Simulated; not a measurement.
Species: Bk63+. Configuration: [Ar] 3d10 4s2 4p4. Calculated with a radial shooting solver on a logarithmic mesh with Libxc functionals: Dirac Kohn-Sham, relativistic LDA (MacDonald-Vosko exchange, VWN5 correlation), spin-unpolarised, spherical densities, finite nucleus; open shells fill j = l - 1/2 first; Fermi nuclear charge, rms radius 5.82 fm (estimated from 0.836 A^(1/3) + 0.57 fm).

Normalised radial functions P(r) = r R(r) (large component), r in bohr:

| r | 3p1/2 | 3d3/2 | 4s1/2 |
|---|---|---|---|
| 0.0006575 | 0.0940 | 0.0002 | 0.3001 |
| 0.0008291 | 0.1148 | 0.0003 | 0.3468 |
| 0.001054 | 0.1416 | 0.0004 | 0.4001 |
| 0.00134 | 0.1753 | 0.0007 | 0.4577 |
| 0.00169 | 0.2165 | 0.0012 | 0.5157 |
| 0.002148 | 0.2708 | 0.0020 | 0.5754 |
| 0.002731 | 0.3405 | 0.0035 | 0.6298 |
| 0.003444 | 0.4268 | 0.0058 | 0.6707 |
| 0.004378 | 0.5405 | 0.0101 | 0.6911 |
| 0.005566 | 0.6845 | 0.0176 | 0.6759 |
| 0.007019 | 0.8564 | 0.0303 | 0.6123 |
| 0.008923 | 1.0684 | 0.0529 | 0.4794 |
| 0.01125 | 1.2993 | 0.0905 | 0.2738 |
| 0.01431 | 1.5434 | 0.1562 | -0.0202 |
| 0.01819 | 1.7482 | 0.2654 | -0.3752 |
| 0.02293 | 1.8390 | 0.4331 | -0.7207 |
| 0.02916 | 1.7229 | 0.6962 | -0.9787 |
| 0.03706 | 1.2862 | 1.0722 | -0.9990 |
| 0.04674 | 0.4983 | 1.5439 | -0.6775 |
| 0.05942 | -0.6408 | 2.0995 | 0.0182 |
| 0.07554 | -1.8711 | 2.6107 | 0.8747 |
| 0.09526 | -2.7722 | 2.8980 | 1.4293 |
| 0.1211 | -3.0378 | 2.8163 | 1.2305 |
| 0.154 | -2.5372 | 2.3031 | 0.1069 |
| 0.1942 | -1.6256 | 1.5449 | -1.3478 |
| 0.2468 | -0.7418 | 0.7833 | -2.2781 |
| 0.3138 | -0.2272 | 0.2822 | -2.0717 |
| 0.3957 | -0.0453 | 0.0696 | -1.1921 |
| 0.503 | -0.0046 | 0.0095 | -0.4066 |
| 0.6395 | -0.0002 | 0.0006 | -0.0761 |
| 0.8064 | 0.0000 | 0.0000 | -0.0075 |

3p1/2: eigenvalue -9722.2 eV, 1 radial node at r = 0.0523 bohr, <r> = 0.125 bohr, 90 % of the charge inside 0.190 bohr. 3d3/2: eigenvalue -7983.2 eV, 0 radial nodes, <r> = 0.123 bohr, 90 % of the charge inside 0.190 bohr. 4s1/2: eigenvalue -4898.2 eV, 3 radial nodes at r = 0.0141, 0.0591, 0.157 bohr, <r> = 0.267 bohr, 90 % of the charge inside 0.379 bohr.

Run time: the calculation behind this took 0.08 s (wall time) on one thread (processor not recorded).
